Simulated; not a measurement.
Values are calculated unless marked as measured or tabulated.
La, configuration [Xe] 5d1 6s2. Level of theory: Dirac Kohn-Sham, exchange-only B88, spin-unpolarised, spherical densities, finite nucleus; open shells fill j = l - 1/2 first; Fermi nuclear charge, rms radius 4.855 fm (a radial shooting solver on a logarithmic mesh with Libxc functionals).

Normalised radial functions P(r) = r R(r) (large component), r in bohr:

r,4d5/2,6s1/2,5d3/2
0.000883,0.0000,0.0094,0.0000
0.001404,0.0000,0.0138,0.0000
0.002233,0.0000,0.0200,0.0000
0.003552,0.0001,0.0280,0.0001
0.005649,0.0005,0.0372,0.0002
0.008985,0.0019,0.0447,0.0006
0.01418,0.0067,0.0445,0.0020
0.02255,0.0228,0.0265,0.0064
0.03586,0.0714,-0.0161,0.0194
0.05703,0.1954,-0.0654,0.0516
0.0907,0.4342,-0.0592,0.1118
0.1442,0.6872,0.0445,0.1710
0.2294,0.5467,0.1042,0.1223
0.3649,-0.3192,-0.0606,-0.1061
0.5803,-1.1956,-0.1410,-0.2721
0.9229,-1.0188,0.1489,-0.0220
1.456,-0.3496,0.2080,0.4324
2.316,-0.0402,-0.2365,0.6107
3.683,-0.0010,-0.5337,0.4423
5.858,0.0000,-0.3656,0.1950
9.316,0.0000,-0.1000,0.0457
14.82,0.0000,-0.0089,0.0044

4d5/2: eigenvalue -101.30 eV, 1 radial node at r = 0.317 bohr, <r> = 0.772 bohr, 90 % of the charge inside 1.16 bohr. 6s1/2: eigenvalue -3.061 eV, 5 radial nodes at r = 0.0309, 0.122, 0.321, 0.753, 1.87 bohr, <r> = 4.53 bohr, 90 % of the charge inside 6.70 bohr. 5d3/2: eigenvalue -2.403 eV, 2 radial nodes at r = 0.303, 0.944 bohr, <r> = 3.05 bohr, 90 % of the charge inside 4.90 bohr.

The run behind this needed 0.19 s of wall time on one thread (processor not recorded).
